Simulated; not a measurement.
Input (wB97X/def2-TZVPD):

Input:
```yaml
crystal:
  periodic: [false, false, false]
  atoms:
    - {symbol: N, position_ang: [-1.06616376, 0.26085306, 0.21523175]}
    - {symbol: C, position_ang: [0.14270879, -0.03491586, -0.02880933]}
    - {symbol: O, position_ang: [1.21557910, -0.29740978, -0.24539496]}
    - {symbol: H, position_ang: [-1.63611033, -0.34254441, 0.80947549]}
    - {symbol: H, position_ang: [-1.48162886, 1.10534638, -0.18008208]}
basis:
  gaussian:
    orbitals: def2-TZVPD
hamiltonian:
  xc: {name: wB97X}
total_charge: 1
```

Output:

```
Functional definition: wB97X
integrals: 0.04 GiB planned
639 factors; their error is unknown
integrals: 0.08 GiB planned
210 factors; integrals over basis functions are off by at most 3.1e-5 eV
mean field: 0.47 GiB planned
mean field evaluation 1: about -4590.7970 eV, gradient 7.1e1 eV
mean field evaluation 2: about -4588.5619 eV, gradient 8.1e1 eV
mean field evaluation 4: about -4598.6125 eV, gradient 3.2e0 eV
mean field evaluation 8: about -4598.6371 eV, gradient 4.8e-2 eV
mean field evaluation 16: about -4598.6464 eV, gradient 6.1e-6 eV
mean field -4598.64639719 eV, -168.9971380221 hartree, gradient 6.3e-6 eV, S^2 0.000000; 0 other end points of the search recorded, 0 dependent functions left out
reference -4598.64637223 eV, -168.9971371052 hartree; 11, 11 occupied and 121, 121 virtual orbitals, 639 factors
Total energy: -4598.64637223 eV, -168.9971371052 hartree
```

It need not be the lowest isomer of its formula.
